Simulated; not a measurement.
Reactions of `N[SiH]([SiH3])S`.

Program: an electronic-structure code. Geometries: PBE0-D4/def2-TZVP. ΔE: electronic, gas phase. CBS: MP2 limit from def2 TZ/QZ plus the TZ coupled-cluster correction, frozen cores. This one scheme is used for every species, atoms too. DFT in def2-TZVPP. No spin–orbit coupling; open shells (•) take unrestricted orbitals. Spin–orbit coupling would lower the free atoms: a little for S, Si. Bonds to As, Se are less sure, by a few kJ/mol each and by 10 to 20 or more in all where they break to atoms, as the def2 sets lack core-valence functions. Scalar relativity is left out up to krypton. Each species was taken in one conformer, which may not be the lowest.

```tsv
reaction	ωB97M-V (kcal/mol)	CCSD/CBS(def2) (kcal/mol)	B2PLYP (kcal/mol)	PBE-D4 (kcal/mol)
`N[SiH]([SiH3])S` + CH₃NH₂ → `CN[SiH](N)[SiH3]` + H₂S	1.4	1.4	1.4	3.2
`N[SiH]([SiH3])S` + `NC(=O)S` → `O=C(S)N[SiH3]` + `N[SiH2]S`	-13.6	-13.8	-13.7	-7.6
`N[SiH]([SiH3])S` + `FB[SeH]` → `FB([SiH3])[SeH]` + `N[SiH2]S`	3.9	4.2	3.8	4.8
`N[SiH]([SiH3])S` → `[SH]`• + `N[SiH][SiH3]`•	90.8	88.5	85.3	87.6
`N[SiH]([SiH3])S` + arsine → `[SiH3][SiH](S)[AsH2]` + NH₃	3.7	3.0	3.9	0.2
`N[SiH]([SiH3])S` + H–F → `N[SiH](F)S` + SiH₄	-40.6	-39.1	-41.2	-33.4
`N[SiH]([SiH3])S` + PH₃ → `[SiH3]P` + `N[SiH2]S`	-5.3	-5.2	-5.4	-3.3
`N[SiH]([SiH3])S` + CH₃OH → `CO[SiH]([SiH3])S` + NH₃	-12.5	-12.4	-12.7	-11.7
`N[SiH]([SiH3])S` → 7 H• + N• + S• + 2 Si•	816.9	805.0	800.4	814.3
`N[SiH]([SiH3])S` + NH₃ → `N[SiH](N)S` + SiH₄	-18.9	-18.1	-18.7	-13.0
```

(1) Give the CCSD(T)/CBS values in the same order. (Best estimate.)

Largest T1 diagnostic: 0.016, for `N[SiH][SiH3]`•.

Answers

(1) The program gave: 1.7, -13.4, 4.2, 90.8, 2.2, -38.1, -5.0, -12.6, 815.2, -17.5 kcal/mol.

Wall times of runs on species here (2 to 15 atoms): PBE-D4/def2-TZVPP single point (22 runs), 0.2 to 14 s each on 2 to 4 threads, plus one NVIDIA H100 GPU for one of the runs; PBE0-D4/def2-TZVP vibrational analysis (18 runs), 1.2 s to 10 min each on 2 to 4 threads. They ran on various AMD EPYC, Arm Neoverse and Intel Xeon processors (where recorded). Some hosts and some GPUs were shared with other jobs. The program was a development build.
